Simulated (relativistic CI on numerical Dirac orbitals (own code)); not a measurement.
**Ra XLVII: computed level list**

Computed by Dirac-Coulomb-Breit CI, KLI orbitals optimised for each configuration, model QED (radiative potential, 1s self-energy scaled to tabulated hydrogen-like ionisation energies), unscaled Slater integrals (own radial code, finite nucleus).

Configuration list (outside the closed core [Ar] 3d10): 4s2.4p6.4d6, 4s2.4p6.4d5.4f, 4s2.4p5.4d7, 4s2.4p4.4d8, 4s.4p6.4d7, 4s.4p6.4d6.4f, 4p6.4d8, 4s.4p5.4d8, 4s2.4p6.4d5.5s, 4s2.4p6.4d5.5d, 4s2.4p4.4d7.5s, 4s2.4p6.4d4.5s2, 4s.4p6.4d6.5s, 4s2.4p6.4d5.6s, 4p6.4d7.5s, 4s.4p6.4d5.5s2. Levels of other configurations are missing.

The lowest level is 4s2.4p6.4d6 3F_4, with 42 % of that term; Hund's rules for 4s2.4p6.4d6 give 5D with J = 4, of which the calculation keeps J, while another term leads.

```tsv
No.	Configuration	Term	J	E (cm⁻¹)	%	Next component (%)	Landé g	Lifetime (s)
1	4s2.4p6.4d6	3F	4	0	42	28 5D	1.234	
2	4s2.4p6.4d6	3P	2	28845	38	22 3D	1.255	1.46e+02
3	4s2.4p6.4d6	3P	0	102323	56	31 1S		3.69e-01
4	4s2.4p6.4d6	5D	3	328793	59	27 3F	1.333	1.09e-06
5	4s2.4p6.4d6	5D	4	335914	46	23 3H	1.184	1.22e-06
6	4s2.4p6.4d6	5D	1	346645	45	32 3P	1.262	9.66e-07
7	4s2.4p6.4d6	3G	5	373278	62	38 3H	1.130	5.42e-06
8	4s2.4p6.4d6	3H	6	377183	65	35 1I	1.102	1.37e-02
9	4s2.4p6.4d6	3F	2	395162	47	24 3P	0.996	1.84e-06
10	4s2.4p6.4d6	3D	3	403746	33	25 3G	1.071	2.90e-06
11	4s2.4p6.4d6	3P	0	436978	62	32 1S		7.88e-05
12	4s2.4p6.4d6	3P	1	457730	69	26 3D	1.235	2.45e-06
13	4s2.4p6.4d6	1G	4	461853	46	24 3G	1.053	6.23e-05
14	4s2.4p6.4d6	3D	2	462024	29	23 1D	1.117	1.22e-05
15	4s2.4p6.4d6	3F	3	467909	56	38 1F	1.058	4.71e-06
16	4s2.4p6.4d6	5D	2	680396	65	23 3P	1.432	5.21e-07
17	4s2.4p6.4d6	5D	0	691031	65	33 1S		4.65e-07
18	4s2.4p6.4d6	3H	4	710429	42	35 3F	1.103	6.52e-07
19	4s2.4p6.4d6	5D	3	720266	33	21 3D	1.204	6.93e-07
20	4s2.4p6.4d6	3H	5	731827	62	38 3G	1.090	1.13e-06
21	4s2.4p6.4d6	1I	6	750220	65	35 3H	1.051	1.90e-06
22	4s2.4p6.4d6	3F	3	755327	43	38 3G	0.980	1.01e-06
23	4s2.4p6.4d6	3D	1	759360	51	40 3P	0.984	8.21e-07
24	4s2.4p6.4d6	1G	4	775173	48	35 3G	1.046	1.34e-06
25	4s2.4p6.4d6	3F	2	776382	35	32 3P	1.053	1.16e-06
26	4s2.4p6.4d6	3F	2	822016	65	19 3P	0.889	7.62e-07
27	4s2.4p6.4d6	3F	4	845353	61	34 1G	1.153	1.22e-06
28	4s2.4p6.4d6	1D	2	912257	76	10 3P	1.031	1.34e-06
29	4s2.4p6.4d6	1S	0	982346	79	19 3P		9.91e-07
30	4s2.4p6.4d6	3P	1	1060474	59	41 5D	1.495	3.24e-07
```

Energies count from the lowest computed level; lifetimes are radiative, by E1, M1, E2, M2 decay to levels of this space only.

The mean weight of the leading LS term, summed over parents, in these 30 levels is 54 %, and that of the leading jj configuration (from the same eigenvectors) 98 %, so jj coupling describes them better and the LS labels are nominal.

At this charge energies of transitions that change n are usually good to better than 1 %, and those within a shell (Δn = 0) to a few per cent.

LS names give the leading component of a level, which can be under half, so a name can repeat, a term be missing and a line seem to break the LS rules.

Time and hardware: the calculation behind this needed 4.5 s on one thread (processor not recorded).
